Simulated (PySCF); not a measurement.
## Levels of Es(70+) from EOM-EA-GCCSD

Reference: closed-shell Es(71+), [Ar] 3d10; one electron is added. Calculated with PySCF 2.14, two-component X2C-1e with screened spin-orbit coupling, an even-tempered Gaussian basis (17 s from 9.2 bohr⁻², ratio 2.6; 15 p from 12 bohr⁻², ratio 2.6; 10 d from 12 bohr⁻², ratio 2.6; 5 f from 12 bohr⁻², ratio 2.8); frozen [Ar]; the 94 highest virtual spinors dropped; of the others 70 kept and the rest restored at second order. No Breit or QED terms. Binding energies in eV.

| level | Koopmans | second order | EOM-CCSD |
| --- | --- | --- | --- |
| 4s1/2 | 5688.4 | 5690.1 | 5690.1 |
| 4p1/2 | 5519.1 | 5520.8 | 5520.8 |
| 4p3/2 | 5021.4 | 5022.8 | 5022.8 |

Electric-dipole lines between these computed levels:

| lower | upper | ΔE (eV) | vacuum wavelength (nm) |
| --- | --- | --- | --- |
| 4s1/2 | 4p1/2 | 169.31 | 7.323 |
| 4s1/2 | 4p3/2 | 667.32 | 1.858 |

For comparison, the ionisation energy of Es(70+) is 5690 ± 60 eV (theoretical estimate listed by NIST; NIST Atomic Spectra Database, ionization energies).

The PySCF run behind this took 13 s on one thread of Arm Neoverse V1. The host was shared with other jobs. Work shared with other runs, such as the integrals, isn't counted.
